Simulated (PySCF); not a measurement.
**Steps of a relaxation of [Gd(C4H4)2]−**

[Gd(C4H4)2]− (singlet in the valence; each metal's 4f electrons, 7 of them, lie in its core potential, out of spins and levels; a saddle point, relaxed within its symmetry). PySCF 2.14.0, RKS PBE0, Gd lcecp-1-SVP with ECP53, C def2-SVP, H def2-SVP; non-relativistic Hamiltonian with scalar-relativistic core potentials where named; density fitting; no spin-orbit coupling. Origin of the start: template. Columns: position (Å) and force (eV/Å). Energies are counted from the last step; some of the 8 steps are shown. Forces carry noise of the integration grid, about 0.01 to 0.03 eV/Å.

Run from Python with OMP_NUM_THREADS=4. Where DIIS fails, smearing, a level shift and second-order steps follow.
It took 84 s on 4 threads of Arm Neoverse V1, on a shared host, from the converged density of the start.

```xyz
17
step 0  E = 0.105 eV
Gd    0.0000    0.0000    0.0000     0.00    0.00    0.00
C     0.9949    0.2666    2.3791    -0.04   -0.01   -0.26
C    -0.2666    0.9949    2.3791     0.01   -0.04   -0.26
C    -0.9949   -0.2666    2.3791     0.04    0.01   -0.26
C     0.2666   -0.9949    2.3791    -0.01    0.04   -0.26
H     2.0478    0.5487    2.4291     0.06    0.02    0.21
H    -0.5487    2.0478    2.4291    -0.02    0.06    0.21
H    -2.0478   -0.5487    2.4291    -0.06   -0.02    0.21
H     0.5487   -2.0478    2.4291     0.02   -0.06    0.21
C     0.9949   -0.2666   -2.3791    -0.04    0.01    0.26
C    -0.2666   -0.9949   -2.3791     0.01    0.04    0.26
C    -0.9949    0.2666   -2.3791     0.04   -0.01    0.26
C     0.2666    0.9949   -2.3791    -0.01   -0.04    0.26
H     2.0478   -0.5487   -2.4291     0.06   -0.02   -0.21
H    -0.5487   -2.0478   -2.4291    -0.02   -0.06   -0.21
H    -2.0478    0.5487   -2.4291    -0.06    0.02   -0.21
H     0.5487    2.0478   -2.4291     0.02    0.06   -0.21
```

```xyz
17
step 2  E = 0.008 eV
Gd    0.0000    0.0000    0.0000     0.00    0.00    0.00
C     0.9944    0.2673    2.3578     0.12    0.03    0.05
C    -0.2673    0.9944    2.3578    -0.03    0.12    0.05
C    -0.9944   -0.2673    2.3578    -0.12   -0.03    0.05
C     0.2673   -0.9944    2.3578     0.03   -0.12    0.05
H     2.0419    0.5490    2.5137    -0.11   -0.03    0.01
H    -0.5490    2.0419    2.5137     0.03   -0.11    0.01
H    -2.0419   -0.5490    2.5137     0.11    0.03    0.01
H     0.5490   -2.0419    2.5137    -0.03    0.11    0.01
C     0.9944   -0.2673   -2.3578     0.12   -0.03   -0.05
C    -0.2673   -0.9944   -2.3578    -0.03   -0.12   -0.05
C    -0.9944    0.2673   -2.3578    -0.12    0.03   -0.05
C     0.2673    0.9944   -2.3578     0.03    0.12   -0.05
H     2.0419   -0.5490   -2.5137    -0.11    0.03   -0.01
H    -0.5490   -2.0419   -2.5137     0.03    0.11   -0.01
H    -2.0419    0.5490   -2.5137     0.11   -0.03   -0.01
H     0.5490    2.0419   -2.5137    -0.03   -0.11   -0.01
```

```xyz
17
step 5  E = 0.000 eV
Gd    0.0000    0.0000    0.0000     0.00    0.00    0.00
C     0.9942    0.2683    2.3713    -0.02    0.00    0.01
C    -0.2683    0.9942    2.3713     0.00   -0.02    0.01
C    -0.9942   -0.2683    2.3713     0.02    0.00    0.01
C     0.2683   -0.9942    2.3713     0.00    0.02    0.01
H     2.0343    0.5492    2.5485     0.03    0.01    0.00
H    -0.5492    2.0343    2.5485    -0.01    0.03    0.00
H    -2.0343   -0.5492    2.5485    -0.03   -0.01    0.00
H     0.5492   -2.0343    2.5485     0.01   -0.03    0.00
C     0.9942   -0.2683   -2.3713    -0.02    0.00   -0.01
C    -0.2683   -0.9942   -2.3713     0.00    0.02   -0.01
C    -0.9942    0.2683   -2.3713     0.02    0.00   -0.01
C     0.2683    0.9942   -2.3713     0.00   -0.02   -0.01
H     2.0343   -0.5492   -2.5485     0.03   -0.01    0.00
H    -0.5492   -2.0343   -2.5485    -0.01   -0.03    0.00
H    -2.0343    0.5492   -2.5485    -0.03    0.01    0.00
H     0.5492    2.0343   -2.5485     0.01    0.03    0.00
```

Task: Where does the relaxation end?

Result: It converges at step 7 in D4:
```xyz
17
step 7  E = 0
Gd    0.0000    0.0000    0.0000
C     0.9941    0.2689    2.3743
C    -0.2689    0.9941    2.3743
C    -0.9941   -0.2689    2.3743
C     0.2689   -0.9941    2.3743
H     2.0350    0.5506    2.5502
H    -0.5506    2.0350    2.5502
H    -2.0350   -0.5506    2.5502
H     0.5506   -2.0350    2.5502
C     0.9941   -0.2689   -2.3743
C    -0.2689   -0.9941   -2.3743
C    -0.9941    0.2689   -2.3743
C     0.2689    0.9941   -2.3743
H     2.0350   -0.5506   -2.5502
H    -0.5506   -2.0350   -2.5502
H    -2.0350    0.5506   -2.5502
H     0.5506    2.0350   -2.5502
```

Task: How did the contacts change?

Result: 
```json
{"contact": "Gd1–C2 (C4H4)", "start (Å)": "2.592", "end (Å)": "2.588"}
{"contact": "Gd1–C10 (C4H4)", "start (Å)": "2.592", "end (Å)": "2.588"}
```


An lcecp potential fixes the number of 4f electrons, so in runs with it no electron can move into or out of that shell.
